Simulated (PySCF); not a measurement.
NMR parameters of Os(C5H4Me)(CO)2(GeH3)

Os(C5H4Me)(CO)2(GeH3), C8H10GeO2Os, point group C1.

Bonds: Os1-C2, Os1-C4, Os1-C5, Os1-C6, Os1-C7, Os1-C15, Os1-C17, Os1-Ge19, C2-C3, C2-C4, C2-C7, C4-C5, C5-C6, C6-C7, C15-O16, C17-O18. C3 carries H8, H9, H10; C4 carries H11; C5 carries H12; C6 carries H13; C7 carries H14; Ge19 carries H20, H21, H22.

GIAO calculations in PySCF 2.14 on the PBE0-D3(BJ)/def2-SVP structure: isolated species, scalar relativity only through the core potential, equivalent atoms averaged; basis pcSseg-1 (pcSseg-2 on Ge, def2-TZVP on Os).

Q: Give the isotropic shieldings (ppm) with B3LYP, PBE, PBE0.

A: 
| atoms | environment | B3LYP | PBE | PBE0 |
| --- | --- | --- | --- | --- |
| Ge19 | germanium bonded to Os, 3 H | 1494 | 1485 | 1543 |
| O16/O18 | oxygen bonded to C | -48.8 | -37.9 | -46.5 |
| C15/C17 | carbon bonded to O, Os | -40.8 | -26.9 | -34.8 |
| C2 | carbon bonded to 3 C, Os | 68.5 | 70.9 | 75.4 |
| C5/C6 | carbon bonded to 2 C, Os, H | 88.7 | 90.6 | 95.0 |
| C4/C7 | carbon bonded to 2 C, Os, H | 92.8 | 93.9 | 98.7 |
| C3 | carbon bonded to C, 3 H | 162.7 | 163.2 | 168.2 |
| H11/H14 | hydrogen on a carbon bonded to 2 C, Os | 26.68 | 26.45 | 26.50 |
| H12/H13 | hydrogen on a carbon bonded to 2 C, Os | 26.76 | 26.51 | 26.57 |
| H20/H21/H22 | hydrogen on a germanium bonded to Os | 27.56 | 27.20 | 27.41 |
| H8/H9/H10 | hydrogen on a carbon bonded to C | 29.31 | 29.12 | 29.19 |
| HOMO–LUMO gap (eV) | – | 5.56 | 4.04 | 6.00 |

Q: And the chemical shifts, against references computed in the same way?

A: 
```csv
atoms,"nucleus, reference",B3LYP,PBE,PBE0
O16/O18,"$^{17}$O, H2O",382.9,372.6,381.1
C15/C17,"$^{13}$C, TMS",220.0,206.9,219.2
C2,"$^{13}$C, TMS",110.8,109.2,109.0
C5/C6,"$^{13}$C, TMS",90.5,89.4,89.5
C4/C7,"$^{13}$C, TMS",86.4,86.1,85.7
C3,"$^{13}$C, TMS",16.5,16.8,16.2
H11/H14,"$^{1}$H, TMS",4.70,4.75,4.76
H12/H13,"$^{1}$H, TMS",4.62,4.68,4.70
H20/H21/H22,"$^{1}$H, TMS",3.82,4.00,3.86
H8/H9/H10,"$^{1}$H, TMS",2.07,2.08,2.07
```

Q: Which part of the shielding of Ge19 depends on the functional?

A: Diamagnetic: B3LYP 2755, PBE 2756, PBE0 2756 ppm; paramagnetic: B3LYP -1262, PBE -1271, PBE0 -1213 ppm. The diamagnetic part, set mainly by inner electrons, hardly moves; the paramagnetic part goes with low-lying magnetically allowed excitations and carries the spread.

Os is described by an effective core potential, so it has no shielding of its own here; spin–orbit effects on the atoms bonded to it, which can be large, are absent, and the values of these neighbours are rough. Relativistic effects, spin–orbit coupling among them, are left out; they matter for Ge and for the light atoms bonded to it. The averaged C atoms aren't alike in the static structure (σ from 79 to 99 ppm); the average presumes fast exchange among these sites. Unscaled 17O shifts of doubly bonded oxygen tend to come out too high, by tens of ppm or more. Experimental scales use liquid or dissolved standards, which lie at an offset from isolated H2O (liquid H2O: subtract about 36 ppm).

Run times: 3 timed runs behind this (inputs of 22 atoms) needed 55 to 83 s of wall time each, on 2 threads of Intel Xeon 6975P-C. The hosts were shared with other jobs.
